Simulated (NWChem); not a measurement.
```json
[
 {"": "A", "SMILES": "[NH2][PbH]", "formula": "PbNH3, singlet", "geometry optimised at": "PBE0/def2-SVP"},
 {"": "B", "SMILES": "[SH][InH][SH]", "formula": "InH3S2", "geometry optimised at": "PBE0/def2-SVP"},
 {"": "C", "SMILES": "N[SiH]", "formula": "SiNH3, singlet", "geometry optimised at": "PBE0/def2-SVP"},
 {"": "D", "SMILES": "[NH2][GeH]", "formula": "GeNH3, singlet", "geometry optimised at": "PBE0/def2-SVP"}
]
```

Question: Rank by static isotropic polarisability, lowest first, as NWChem gives it at B3LYP/def2-SVPD; def2 core potentials past Kr. Flexible species stand in one conformer each, which need not be the lowest.

Answer: C (42.4 bohr³), D (45.0 bohr³), A (58.8 bohr³), B (86.2 bohr³)
